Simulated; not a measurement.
Results of a calculation; reference values are marked as such.
Pd13+, 33 electrons, occupied as [Ar] 3d10 4s2 4p3. Code: a radial shooting solver on a logarithmic mesh with Libxc functionals. Model: Dirac Kohn-Sham, PBEsol, spin-unpolarised, spherical densities, point nucleus; open shells fill j = l - 1/2 first.

Unscreened Slater integrals over Kohn-Sham orbitals (eV). Large and small components are both included.

F0(4p3/2,4p3/2): 27.152
F2(4p3/2,4p3/2): 14.389
F0(4p3/2,4p1/2): 27.421
G2(4p3/2,4p1/2): 14.492
F0(4p3/2,4s1/2): 27.840
G1(4p3/2,4s1/2): 19.014
F0(4p3/2,3d5/2): 34.661
F2(4p3/2,3d5/2): 9.1434
G1(4p3/2,3d5/2): 3.0235
G3(4p3/2,3d5/2): 2.9793
F0(4p1/2,4p1/2): 27.701
F0(4p1/2,4s1/2): 28.137
G1(4p1/2,4s1/2): 19.282
F0(4p1/2,3d5/2): 35.256
G3(4p1/2,3d5/2): 3.0798
F0(4s1/2,4s1/2): 28.604
F0(4s1/2,3d5/2): 36.076
G2(4s1/2,3d5/2): 3.2571
F0(3d5/2,3d5/2): 69.822
F2(3d5/2,3d5/2): 34.818
F4(3d5/2,3d5/2): 22.218

Time and hardware: the run behind this took 0.09 s of wall time on one thread (processor not recorded).
